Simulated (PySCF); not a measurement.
Work out the structure from these simulated measurements.

Formula: C7H12O4.

* 1H NMR: chemical shifts (computed TMS as zero) by class: 4.97 (1 H), 4.61 (1 H), 3.94 (1 H), 2.14 (3 H), 1.48 (3 H), 1.25 (3 H) ppm [GIAO PBE0/pcSseg-1]
* NMR, other nuclei: isotropic shieldings of nuclei other than C and H, by class: -126 (1 O), -65 (1 O), 104 (1 O), 121 (1 O) ppm [GIAO PBE0/pcSseg-1]
* Dipole: 1.77 D [PBE0/pcSseg-1]
* Rotational structure: rotational constants A, B, C: 2.001, 0.687, 0.585 GHz [GFN2-xTB]
* 13C NMR: chemical shifts (computed TMS as zero) by class: 179.7 (1 C), 177.2 (1 C), 74.8 (1 C), 63.9 (1 C), 22.9 (1 C), 18.8 (1 C), 16.5 (1 C) ppm [GIAO PBE0/pcSseg-1]

The electronic properties come from PySCF, for the isolated species, density fitting. Levels stand in brackets. The structure is a single GFN2-xTB conformer in the gas phase; no vibrational or solvent corrections. GFN2-xTB frequencies show an imaginary mode (25i cm⁻¹), so this geometry is no minimum at that level. Each NMR value is the plain mean over a class of atoms that symmetry, rotation or inversion makes alike.

Question: What is the compound? Reason from the data.

Answer: Numbering: `[CH3:1][CH2:2][O:3][C:4](=[O:5])[C@H:6]([CH3:7])[O:8][C:9]([CH3:10])=[O:11]`. Its formula, C7H12O4, gives 2 degrees of unsaturation: 0 rings and 2 π bonds in the structure found. 7 carbons fall into 7 classes; from least to most shielded: ester carbonyl carbon [C4] (179.7 ppm), ester carbonyl carbon [C9] (177.2 ppm), sp3 carbon bound to oxygen [C6] (74.8 ppm), sp3 carbon bound to oxygen [C2] (63.9 ppm), methyl carbon next to a carbonyl [C10] (22.9 ppm), methyl carbon [C7] (18.8 ppm), methyl carbon [C1] (16.5 ppm). Hydrogen classes from least to most shielded: 1 H on an sp3 carbon bound to oxygen, C2 (4.97 ppm), 1 H on an sp3 carbon bound to oxygen, C6 (4.61 ppm), 1 H on an sp3 carbon bound to oxygen, C2 (3.94 ppm), 3 H on a methyl carbon next to a carbonyl, C10 (2.14 ppm), 3 H on a methyl carbon, C7 (1.48 ppm), 3 H on a methyl carbon, C1 (1.25 ppm, a mean of values up to 0.8 ppm apart in this geometry). The other shieldings belong to: -126 ppm, ester carbonyl oxygen [O11]; -65 ppm, ester carbonyl oxygen [O5]; 104 ppm, ester single-bonded oxygen [O8]; 121 ppm, ester single-bonded oxygen [O3]. The optimised geometry has point group C1 and is an asymmetric top. Structure: `CCOC(=O)[C@H](C)OC(C)=O`. Computed isomers that give other values at the same levels: `CCCCOC(=O)C(=O)OC` (13C chemical shifts (computed TMS as zero) by class: 165.4 (1 C), 164.0 (1 C), 67.0 (1 C), 55.0 (1 C), 37.4 (1 C), 24.5 (1 C), 16.7 (1 C) ppm); `CCCOC(=O)[C@@H](C)OC=O` (13C chemical shifts (computed TMS as zero) by class: 178.4 (1 C), 166.3 (1 C), 74.5 (1 C), 67.1 (1 C), 28.9 (1 C), 18.7 (1 C), 12.7 (1 C) ppm); `CCOC(=O)C(=O)OC(C)C` (13C chemical shifts (computed TMS as zero) by class: 167.3 (1 C), 166.3 (1 C), 72.0 (1 C), 63.6 (1 C), 23.2 (2 C), 16.6 (1 C) ppm). The assignments are read from this structure; whether some other isomer fits the data as well wasn't checked. The mirror image fits equally.

Timing: 4 timed runs behind this (PBE0/pcSseg-1 NMR shielding; inputs of 23 atoms) needed 47 to 91 s of wall time each, on one thread of Arm Neoverse V1 or Arm Neoverse V2 (where recorded). Some hosts were shared with other jobs.
